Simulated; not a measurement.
Reactions of C3H5NO (`C=CC(N)=O`).

Computed with an electronic-structure code on PBE0-D4/def2-TZVP structures; ΔE is electronic, products minus reactants. CCSD(T)/CBS adds triple-zeta CCSD(T) − MP2 to the extrapolated MP2 energy (def2 sets, frozen cores). This one scheme is used for every species. Functionals use def2-TZVPP. B3LYP here is the variant with VWN-RPA as its local correlation; programs differ in this. For Br outer-core shells are correlated without core-valence functions, which leaves a few kJ/mol of doubt a bond. Scalar relativity is left out up to krypton. Each species was taken in one conformer, which may not be the lowest.

| reaction | CCSD(T)/CBS(def2) (kcal/mol) |
| --- | --- |
| `C=CC(N)=O` + H₂ → `NC=O` + ethylene | -5.9 |
| `C=CC(N)=O` + HBr → `C=CBr` + `NC=O` | ? |
| `C=CC(N)=O` → `NC1CC1=O` | 45.0 |
| `C=CC(N)=O` → `CC1(O)C=N1` | 43.2 |
| `C=CC(N)=O` + NH₃ → `NC(N)=O` + ethylene | -1.8 |
| `C=CC(N)=O` + dimethylamine → `C=CN(C)C` + `NC=O` | ? |
| `C=CC(N)=O` + `C#CCO` → `C#CCOC(=O)C=C` + NH₃ | -2.0 |

Question: Fill in the missing values. (Best estimate.)

Answer: Computed: `C=CC(N)=O` + HBr → `C=CBr` + `NC=O`: +10.9 kcal/mol; `C=CC(N)=O` + dimethylamine → `C=CN(C)C` + `NC=O`: +3.4 kcal/mol.

Largest T1 diagnostic: 0.016, for `NC=O`.

Wall times of runs on species here: PBE0-D4/def2-TZVP vibrational analysis (13 runs), 0.15 s to 3.2 min each. They ran on 2 to 4 threads of various AMD EPYC and Arm Neoverse processors (where recorded). Some shared hosts; development build.
